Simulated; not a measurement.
Reactions of AlBrH$_{2}$S$_{2}$, SMILES `[SH][Al]([SH])[Br]`.

Gas-phase electronic energies from the program, PBE0-D4/def2-TZVP geometries. CCSD(T)/CBS is the MP2 limit (def2-TZVPP, def2-QZVPP) plus CCSD(T) − MP2 in def2-TZVPP, frozen cores. This one scheme is used for every species, atoms too. Open shells (•) are unrestricted, without spin–orbit coupling. Spin–orbit coupling would lower the free atoms: a little for Al, S; clearly for Br. Bonds to Br are less sure, by a few kJ/mol each and by 10 to 20 or more in all where they break to atoms, as the def2 sets lack core-valence functions. Scalar relativity is left out up to krypton. One conformer a species, not always the lowest.

(1) Order these by ΔE at CCSD(T)/CBS, lowest first. (Estimate.)
A. `[SH][Al]([SH])[Br]` + `CNC` → `C[N](C)[Al]([SH])[Br]` + H₂S
B. `[SH][Al]([SH])[Br]` + `O[SiH3]` → `[SiH3][O][Al]([SH])[SH]` + HBr
C. `[SH][Al]([SH])[Br]` + CH₃OH → `C[O][Al]([SH])[Br]` + H₂S
D. `[SH][Al]([SH])[Br]` + H₂S → `[SH][Al]([SH])[SH]` + HBr
E. `[SH][Al]([SH])[Br]` → `[SH][Al][SH]`• + Br•
F. `[SH][Al]([SH])[Br]` + H₂ → `[SH][AlH][SH]` + HBr
G. `[SH][Al]([SH])[Br]` → Al• + Br• + 2 H• + 2 S•
H. `[SH][Al]([SH])[Br]` + H₂ → `[SH][AlH][Br]` + H₂S

Largest T1 diagnostic: 0.018, for Al•.

Answers

(1) C (-5.4 kcal/mol), B (+0.8 kcal/mol), A (+4.3 kcal/mol), D (+12.3 kcal/mol), H (+21.9 kcal/mol), F (+34.2 kcal/mol), E (+107.9 kcal/mol), G (+431.1 kcal/mol).

Wall-clock times of runs on species here (2 to 13 atoms): PBE0-D4/def2-TZVPP single point (14 runs), 0.05 to 4.6 s each on 2 to 4 threads, plus one NVIDIA H100 GPU for one of the runs; PBE0-D4/def2-TZVP vibrational analysis (13 runs), 0.15 s to 2.7 min each on 2 to 4 threads. They ran on AMD EPYC 7R13 or Intel Xeon 6975P-C (where recorded). Some hosts and some GPUs were shared, so the times are rough. The program was a development build.
